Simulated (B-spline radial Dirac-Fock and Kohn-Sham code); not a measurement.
# Form factor and incoherent scattering function of U⁵⁸⁺

System: the U⁵⁸⁺ ion, 1s2 2s2 2p6 3s2 3p6 3d10 4s2 4p4.

Input file task.json (cfg lists n, l and occupation; rrms is the nuclear radius in fm):

```json
{"items": [{
  "Z": 92,
  "q": 58,
  "cfg": [[1, 0, 2], [2, 0, 2], [2, 1, 6], [3, 0, 2], [3, 1, 6], [3, 2, 10], [4, 0, 2], [4, 1, 4]],
  "A": 238,
  "rrms": 5.8571,
  "do": ["scatter"],
  "s": [0.0, 0.07, 0.08, 0.09, 0.11, 0.13, 0.16, 0.18, 0.22, 0.25, 0.3, 0.35, 0.41, 0.49, 0.58, 0.68, 0.8, 0.94, 1.11, 1.31, 1.54, 1.81, 2.14],
  "pz": [0, 0.1, 0.2, 0.3, 0.4, 0.5, 0.6, 0.8, 1.0, 1.2, 1.4, 1.6, 1.8, 2.0, 2.5, 3.0, 4.0, 5.0, 7.0, 10.0, 15.0, 20.0, 30.0, 40.0, 60.0, 100.0],
  "hv_scatter": [1000, 10000, 17479.3, 30000, 50000, 200000, 500000, 1000000]
}]}
```

Launch: `python xray_run.py task.json out`

Method: Dirac-Fock densities. Computed with an atomic code on a B-spline grid. f₀ is the Fourier transform of the spherical electron density, S the Waller-Hartree incoherent function, and s = sin θ/λ.

```
s (Å⁻¹)      f₀       S
      0  34.000   0.000
   0.07  33.963   0.039
   0.08  33.951   0.050
   0.09  33.938   0.064
   0.11  33.908   0.095
   0.13  33.871   0.132
   0.16  33.805   0.200
   0.18  33.754   0.252
   0.22  33.633   0.374
   0.25  33.528   0.480
    0.3  33.324   0.685
   0.35  33.086   0.920
   0.41  32.758   1.242
   0.49  32.252   1.728
   0.58  31.599   2.340
   0.68  30.782   3.081
    0.8  29.700   4.027
   0.94  28.336   5.166
   1.11  26.597   6.547
   1.31  24.532   8.112
   1.54  22.249   9.792
   1.81  19.806  11.585
   2.14  17.234  13.525
```

f₀ starts at the number of electrons, 34. The sum of ⟨r²⟩ over the electrons is 1.039 bohr².
